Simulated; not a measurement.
Species: neutral roentgenium. Configuration: [Rn] 5f14 6d10 7s1 (a chosen configuration; the ground configuration is not known). Method: scalar-relativistic Kohn-Sham, LDA (Slater exchange, Perdew-Zunger correlation), spin-polarised, spherical densities, finite nucleus; open shells are filled with parallel spins first (spin-orbit coupling, left out, can overturn this in heavy ions); Fermi nuclear charge, rms radius 6.05 fm (estimated from 0.836 A^(1/3) + 0.57 fm); computed with a radial shooting solver on a logarithmic mesh with Libxc functionals.

Unscreened Slater integrals over Kohn-Sham orbitals (eV). They are taken over the spin-up orbitals. Empty in this configuration: 7p.

integral,value
"F0(6d,6d)",13.279
"F2(6d,6d)",6.8683
"F4(6d,6d)",4.5333
"F0(6d,7s)",10.816
"G2(6d,7s)",3.9197
"F0(6d,6p)",15.699
"F2(6d,6p)",7.3981
"G1(6d,6p)",8.1236
"G3(6d,6p)",5.0905
"F0(6d,5f)",16.996
"F2(6d,5f)",4.7727
"F4(6d,5f)",2.3247
"G1(6d,5f)",1.5778
"G3(6d,5f)",1.4141
"G5(6d,5f)",1.1399
"F0(6d,7p)",6.8366
"F2(6d,7p)",2.0291
"G1(6d,7p)",1.1367
"G3(6d,7p)",0.80777
"F0(7s,7s)",9.5869
"F0(7s,6p)",11.811
"G1(7s,6p)",1.2552
"F0(7s,5f)",12.339
"G3(7s,5f)",0.46516
"F0(7s,7p)",6.5603
"G1(7s,7p)",2.8033
"F0(6p,6p)",20.428
"F2(6p,6p)",11.174
"F0(6p,5f)",23.988
"F2(6p,5f)",9.6908
"G2(6p,5f)",4.6770
"G4(6p,5f)",3.7283
"F0(6p,7p)",7.0532
"F2(6p,7p)",1.1890
"G0(6p,7p)",0.15677
"G2(6p,7p)",0.21396
"F0(5f,5f)",33.625
"F2(5f,5f)",17.133
"F4(5f,5f)",11.426
"F6(5f,5f)",8.4930
"F0(5f,7p)",7.1813
"F2(5f,7p)",0.64522
"G2(5f,7p)",0.12559
"G4(5f,7p)",0.11313
"F0(7p,7p)",5.3533
"F2(7p,7p)",2.7494

Timing: the calculation behind this took 0.5 s (wall time) on one thread (processor not recorded).
